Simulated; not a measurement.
Reaction (ligand exchange at the Al–S bond): `C[S][Al]([Cl])[Cl]` + H₂S → `[SH][Al]([Cl])[Cl]` + CH₃SH

Gas-phase electronic energies from the program, PBE0-D4/def2-TZVP geometries. CCSD(T)/CBS is the MP2 limit (def2-TZVPP, def2-QZVPP) plus CCSD(T) − MP2 in def2-TZVPP, frozen cores. This one scheme is used for every species. Functionals use def2-TZVPP. B3LYP here is the variant with VWN-RPA as its local correlation; programs differ in this. One conformer a species, not always the lowest.

| species | B3LYP energy (Eh) |
| --- | --- |
| `C[S][Al]([Cl])[Cl]` | -1601.25476 |
| H₂S | -399.42676 |
| `[SH][Al]([Cl])[Cl]` | -1561.93204 |
| CH₃SH | -438.75246 |

Q: Work out ΔE.

A: ΔE = (-1561.93204) + (-438.75246) − (-1601.25476) − (-399.42676) = -0.00298 Eh = -7.8 kJ/mol. CCSD(T)/CBS gives -4.0 kJ/mol.

Largest T1 diagnostic among the species: 0.009.

Leaving LDA and LC-ωPBE aside and taking each functional with its dispersion term where it has one, the values, not all of them listed here, spread over 4.2 kJ/mol, from B2PLYP to BLYP-D4. LDA lies +3.1 kJ/mol from PBE without D4. In def2-TZVPP, CCSD(T) changes the Hartree–Fock value by +5.9 kJ/mol (the triples alone add +1.4 kJ/mol) and MP2 changes it by +6.3 kJ/mol.

Wall-clock times of runs on species here (3 to 8 atoms): BLYP-D4/def2-TZVPP single point (4 runs), 0.2 to 8 s each on 2 to 4 threads; MP2/def2-QZVPP single point (2 runs), 4.8 to 41 s each on 4 threads. They ran on various AMD EPYC, Arm Neoverse and Intel Xeon processors (where recorded). Some hosts were shared, so the times are rough. The program was a development build.
